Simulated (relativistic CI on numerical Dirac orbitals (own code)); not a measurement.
Electric-dipole lines of Ts94+

Calculated at this level of theory: Dirac-Coulomb-Breit CI, orbitals from a KLI potential per configuration, model QED, unscaled Slater integrals (own radial code, finite nucleus).

Configuration list (outside the closed core [Ne]): 3s²3p⁶3d⁵, 3s²3p⁵3d⁶, 3s²3p⁴3d⁷, 3s3p⁶3d⁶, 3p⁶3d⁷, 3s²3p⁶3d⁴4s, 3s3p⁵3d⁷, 3s²3p⁶3d⁴4p, 3s²3p⁶3d⁴4d, 3s²3p⁴3d⁶4s, 3s²3p⁵3d⁵4s, 3s²3p⁶3d⁴4f, 3s²3p⁶3d³4s², 3s²3p⁴3d⁶4p, 3s²3p⁶3d³4s4p, 3s²3p⁵3d⁵4p, 3s²3p⁶3d³4s4d, 3s²3p⁵3d⁴4s², 3s²3p⁶3d⁴5s, 3s²3p⁶3d³4p², 3s3p⁵3d⁶4s, 3s²3p⁶3d⁴5d, 3s3p⁶3d⁵4s, 3s²3p⁶3d⁴5g, 3s²3p⁶3d³4d², 3p⁶3d⁵4s². Levels of other configurations are missing.

| λ vac (Å) | Lower | Upper | A (s⁻¹) | log gf | S velocity/length |
| --- | --- | --- | --- | --- | --- |
| 2.1192 | 3s²3p⁶3d⁵ ²D5/2 [1] | 3s²3p⁵3d⁵4s ²P°3/2 [334] | 2.28e+14 | -0.21 | 0.98 |
| 2.1360 | 3s²3p⁶3d⁵ ²D5/2 [1] | 3s²3p⁵3d⁵4s ²D°5/2 [317] | 2.59e+14 | 0.03 | 0.98 |
| 2.1464 | 3s²3p⁶3d⁵ ²D5/2 [1] | 3s²3p⁵3d⁵4s ²F°7/2 [310] | 2.54e+14 | 0.15 | 0.98 |
| 2.2887 | 3s²3p⁶3d⁵ ²D5/2 [1] | 3s²3p⁶3d⁴4p ²D°5/2 [285] | 1.30e+14 | -0.21 | 1.00 |
| 2.2920 | 3s²3p⁶3d⁵ ²H11/2 [3] | 3s²3p⁶3d⁴4p ²H°11/2 [378] | 1.41e+14 | 0.13 | 1.00 |
| 2.2968 | 3s²3p⁶3d⁵ ²D5/2 [1] | 3s²3p⁶3d⁴4p ²G°7/2 [280] | 8.01e+13 | -0.30 | 1.00 |
| 2.8470 | 3s²3p⁶3d⁵ ⁴G11/2 [15] | 3s²3p⁵3d⁶ ⁴F°9/2 [302] | 1.67e+14 | 0.31 | 0.93 |
| 2.8537 | 3s²3p⁶3d⁵ ²G7/2 [25] | 3s²3p⁵3d⁶ ²F°5/2 [304] | 2.59e+14 | 0.28 | 0.95 |
| 2.8552 | 3s²3p⁶3d⁵ ²I13/2 [17] | 3s²3p⁵3d⁶ ²H°11/2 [300] | 3.04e+14 | 0.65 | 0.93 |
| 2.8680 | 3s²3p⁶3d⁵ ²H11/2 [3] | 3s²3p⁵3d⁶ ²G°9/2 [261] | 2.76e+14 | 0.53 | 0.94 |
| 2.8680 | 3s²3p⁶3d⁵ ⁴P5/2 [2] | 3s²3p⁵3d⁶ ⁴D°7/2 [260] | 1.14e+14 | 0.05 | 0.98 |
| 2.8697 | 3s²3p⁶3d⁵ ⁴D3/2 [5] | 3s²3p⁵3d⁶ ⁴P°3/2 [262] | 1.45e+14 | -0.14 | 0.96 |
| 2.8777 | 3s²3p⁶3d⁵ ²G9/2 [6] | 3s²3p⁵3d⁶ ²G°9/2 [261] | 1.26e+14 | 0.19 | 0.98 |
| 2.8788 | 3s²3p⁶3d⁵ ²G7/2 [8] | 3s²3p⁵3d⁶ ²D°5/2 [263] | 2.43e+14 | 0.26 | 0.95 |
| 2.8791 | 3s²3p⁶3d⁵ ⁴G7/2 [4] | 3s²3p⁵3d⁶ ⁴D°7/2 [260] | 1.26e+14 | 0.10 | 0.97 |
| 2.8796 | 3s²3p⁶3d⁵ ²D3/2 [10] | 3s²3p⁵3d⁶ ²P°1/2 [264] | 3.75e+14 | -0.03 | 0.96 |
| 2.8861 | 3s²3p⁶3d⁵ ²H9/2 [24] | 3s²3p⁵3d⁶ ²H°9/2 [297] | 1.40e+14 | 0.24 | 0.98 |
| 2.8870 | 3s²3p⁶3d⁵ ²G9/2 [6] | 3s²3p⁵3d⁶ ⁴D°7/2 [260] | 1.15e+14 | 0.06 | 0.94 |
| 2.8960 | 3s²3p⁶3d⁵ ⁴G11/2 [15] | 3s²3p⁵3d⁶ ²H°11/2 [289] | 8.99e+13 | 0.13 | 0.96 |
| 2.8970 | 3s²3p⁶3d⁵ ²I13/2 [17] | 3s²3p⁵3d⁶ ²I°13/2 [290] | 1.59e+14 | 0.45 | 0.97 |
| 2.9709 | 3s²3p⁵3d⁶ ⁴F°9/2 [14] | 3s3p⁶3d⁶ ²F7/2 [275] | 1.28e+14 | 0.13 | 0.97 |
| 2.9846 | 3s²3p⁵3d⁶ ⁴H°13/2 [38] | 3s3p⁶3d⁶ ⁴G11/2 [345] | 2.22e+14 | 0.55 | 0.96 |
| 2.9859 | 3s²3p⁵3d⁶ ⁴G°11/2 [11] | 3s3p⁶3d⁶ ⁴F9/2 [273] | 3.03e+14 | 0.61 | 0.96 |
| 2.9864 | 3s²3p⁵3d⁶ ⁴D°7/2 [18] | 3s3p⁶3d⁶ ⁴P5/2 [274] | 2.92e+14 | 0.37 | 0.98 |
| 2.9890 | 3s²3p⁵3d⁶ ⁶F°11/2 [37] | 3s3p⁶3d⁶ ⁶D9/2 [342] | 2.80e+14 | 0.57 | 0.96 |
| 2.9926 | 3s²3p⁵3d⁶ ⁶F°9/2 [39] | 3s3p⁶3d⁶ ⁶D7/2 [343] | 2.73e+14 | 0.47 | 0.98 |
| 2.9931 | 3s²3p⁵3d⁶ ⁴I°15/2 [40] | 3s3p⁶3d⁶ ⁴H13/2 [344] | 1.75e+14 | 0.52 | 0.94 |
| 2.9999 | 3s²3p⁵3d⁶ ⁴F°9/2 [14] | 3s3p⁶3d⁶ ⁴F9/2 [273] | 1.42e+14 | 0.28 | 1.01 |
| 9.6270 | 3s²3p⁶3d⁵ ⁴P5/2 [2] | 3s²3p⁵3d⁶ ⁴D°3/2 [75] | 1.08e+13 | -0.22 | 0.87 |
| 9.6318 | 3s²3p⁶3d⁵ ²H11/2 [3] | 3s²3p⁵3d⁶ ²G°9/2 [80] | 1.15e+13 | 0.20 | 0.81 |
| 9.6477 | 3s²3p⁶3d⁵ ⁴G7/2 [4] | 3s²3p⁵3d⁶ ²D°5/2 [81] | 1.35e+13 | 0.05 | 0.84 |
| 9.6577 | 3s²3p⁶3d⁵ ²G9/2 [6] | 3s²3p⁵3d⁶ ²F°7/2 [83] | 1.58e+13 | 0.25 | 0.81 |
| 9.6603 | 3s²3p⁶3d⁵ ⁴G11/2 [15] | 3s²3p⁵3d⁶ ²H°9/2 [130] | 1.18e+13 | 0.22 | 0.82 |
| 9.6861 | 3s²3p⁶3d⁵ ²I13/2 [17] | 3s²3p⁵3d⁶ ²H°11/2 [132] | 1.59e+13 | 0.43 | 0.80 |
| 9.6960 | 3s²3p⁶3d⁵ ²D5/2 [1] | 3s²3p⁵3d⁶ ²P°3/2 [34] | 1.47e+13 | -0.08 | 0.83 |
| 9.7120 | 3s²3p⁶3d⁵ ²D5/2 [1] | 3s²3p⁵3d⁶ ²D°5/2 [33] | 1.76e+13 | 0.18 | 0.94 |
| 9.8031 | 3s²3p⁶3d⁵ ²H11/2 [3] | 3s²3p⁵3d⁶ ²G°9/2 [71] | 4.44e+12 | -0.19 | 0.83 |
| 9.8147 | 3s²3p⁵3d⁶ ²D°5/2 [33] | 3s²3p⁴3d⁷ ²D5/2 [152] | 2.70e+13 | 0.37 | 0.87 |
| 9.8306 | 3s²3p⁶3d⁵ ²H11/2 [3] | 3s²3p⁵3d⁶ ²H°11/2 [70] | 1.33e+13 | 0.37 | 0.91 |
| 9.8357 | 3s²3p⁵3d⁶ ⁴G°11/2 [11] | 3s²3p⁴3d⁷ ⁴G11/2 [113] | 1.05e+13 | 0.26 | 0.94 |
| 9.9169 | 3s²3p⁶3d⁵ ²G9/2 [6] | 3s²3p⁵3d⁶ ²G°9/2 [71] | 7.66e+12 | 0.05 | 0.96 |
| 9.9678 | 3s²3p⁶3d⁵ ²G7/2 [8] | 3s²3p⁵3d⁶ ²G°7/2 [76] | 7.63e+12 | -0.04 | 0.87 |
| 10.004 | 3s²3p⁶3d⁵ ²D5/2 [1] | 3s²3p⁵3d⁶ ²F°7/2 [28] | 5.04e+12 | -0.22 | 0.95 |
| 10.069 | 3s²3p⁶3d⁵ ⁴G11/2 [15] | 3s²3p⁵3d⁶ ⁴G°11/2 [108] | 7.17e+12 | 0.12 | 0.88 |
| 10.076 | 3s²3p⁶3d⁵ ²I13/2 [17] | 3s²3p⁵3d⁶ ²I°13/2 [109] | 7.83e+12 | 0.22 | 0.89 |

Terms are leading LS components. Brackets give the number of a level in order of energy, since labels repeat. The list gives strong lines, with weight on those to low levels, among the lowest 400 of 9887 levels, so that lines to higher ones, which can be the strongest, are missing. Levels whose partners in the same complex of configurations lie outside the list can be far off, and so can their lines. Rates are taken at the computed energies, electric ones in the length gauge. A velocity-to-length ratio far from 1 marks an uncertain rate.

At this charge energies of transitions that change n are usually good to better than 1 %, and those within a shell (Δn = 0) to a few per cent.

LS names give the leading component of a level, which can be under half, so a name can repeat, a term be missing and a line seem to break the LS rules.

Timing: the run behind this needed 16 s of wall time on one thread (processor not recorded).
